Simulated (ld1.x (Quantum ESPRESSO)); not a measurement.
# Building the ultrasoft potential for nickel (PBE, scalar-relativistic).

The input file (ld1.x (Quantum ESPRESSO) 7.5):

```
&input
   title='Ni', zed=28., rel=1, dft='PBE', iswitch=3,
   config='[Ar] 3d8 4s1.75 4p0.25 4f-2',
   nld=4, rlderiv=2.20, eminld=-7.0, emaxld=5.0, deld=0.02
 /
 &inputp
   pseudotype=3, tm=.true., lloc=-1, rcloc=1.70,
   nlcc=.true.,
   file_pseudopw='Ni.UPF', file_wfcaegen='ae.wfc', file_wfcncgen='nc.wfc', file_beta='beta', file_chi='chi', file_wfcusgen='us.wfc'
 /
7
4S  1  0   1.75   0.00  1.55  2.00  0.0
4S  1  0   0.00  -0.15  1.55  2.00  0.0
3P  2  1   6.00   0.00  1.55  1.65  0.0
4P  3  1   0.25   0.00  1.55  1.65  0.0
3D  3  2   8.00   0.00  1.20  1.65  0.0
3D  3  2   0.00   0.25  1.20  1.65  0.0
4F  4  3  -2.00   0.30  1.45  1.90  0.0
 &test
   configts(1)='3p6 3d8 4s1.75 4p0.25'
 /
```

Command:

```bash
ld1.x < Ni.in > Ni.out
```

Resulting log (shortened: banner, matrices, multipoles, cross overlaps and the repeated all-electron block are left out):

```
[... start of the log left out ...]

      Computing core charge for nlcc:

       r > 0.35 : true rho core
       r < 0.35 : rho core = a sin(br)/r    a=  59.50  b=   7.35

      Integrated core pseudo-charge :   5.76

      Wfc   4S  rcut= 1.557  Using Troullier-Martins method
      Wfc-us  4S rcutus= 1.999  Estimated cut-off energy=    10.76 Ry

      Wfc   4S  rcut= 1.557  Using Troullier-Martins method
      Wfc-us  4S rcutus= 1.999  Estimated cut-off energy=    11.14 Ry

      Wfc   3P  rcut= 1.557  Using Troullier-Martins method
      Wfc-us  3P rcutus= 1.637  Estimated cut-off energy=    32.62 Ry

      Wfc   4P  rcut= 1.557  Using Troullier-Martins method
      Wfc-us  4P rcutus= 1.637  Estimated cut-off energy=    61.85 Ry

      Wfc   3D  rcut= 1.213  Using Troullier-Martins method
      Wfc-us  3D rcutus= 1.637  Estimated cut-off energy=    43.74 Ry

      Wfc   3D  rcut= 1.213  Using Troullier-Martins method
      Wfc-us  3D rcutus= 1.637  Estimated cut-off energy=    69.64 Ry

      Wfc   4F  rcut= 1.445  Using Troullier-Martins method
      Wfc-us  4F rcutus= 1.902  Estimated cut-off energy=    38.35 Ry
           3        1196        1195   98.770155553465727

 %%%%%%%%%%%%%%%%%%%%%%%%%%%%%%%%%%%%%%%%%%%%%%%%%%%%%%%%%%%%%%%%%%%%%%%%%%%%%%
     Error in routine compute_chi (1):
     n is too large
 %%%%%%%%%%%%%%%%%%%%%%%%%%%%%%%%%%%%%%%%%%%%%%%%%%%%%%%%%%%%%%%%%%%%%%%%%%%%%%

     stopping ...
```

The run stopped because near the origin the numerical χ = (ε − T − V_loc)φ did not join its small-r series within 0.05 bohr.

The run took about 0.13 s on one core of a shared server CPU.
